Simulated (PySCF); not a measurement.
## Ionisation energy of Sg⁷⁵⁺ by level of theory

Sg⁷⁵⁺ [Ar] 3d10 4s2 4p1 (2P) → Sg⁷⁶⁺ [Ar] 3d10 4s2 (1S), as a difference of total energies. Computed with PySCF 2.14 in an uncontracted even-tempered set (17 s from 14 bohr⁻², ratio 2.5; 11 p from 18 bohr⁻², ratio 2.5; 7 d from 32 bohr⁻², ratio 2.5; 4 f from 83 bohr⁻², ratio 2.7; 4 g from 120 bohr⁻², ratio 2.7), with the non-relativistic Hamiltonian (point nucleus). Correlated levels: outer shells: [Ne] frozen; virtual orbitals above 40 to 60 times the deepest correlated orbital energy dropped. The calculations carry no spin-orbit coupling.

```csv
method,ionisation energy (eV)
UHF,5680.3
LDA,5685.4
PBE,5684.7
PBE0,5683.9
r2SCAN,5683.1
TPSSh,5683.6
SCS-MP2 (outer shells),5681.1
```

Problem. Estimate what BP86 gives.

Solution. 5685.4 eV, closest to LDA among the rows shown.

Problem. Estimate what MP2 (outer shells) gives.

Solution. 5681.3 eV, closest to SCS-MP2 (outer shells) among the rows shown.

A first-order spin-orbit estimate (lowest level to lowest level, LS coupling) adds 190.0 eV.

The gap to the reference is mostly relativistic.

First order in ζ underestimates the shift of j = l − 1/2 levels at high Z.

For comparison: 6570 ± 100 eV (theoretical estimate listed by NIST; NIST Atomic Spectra Database, ionization energies).
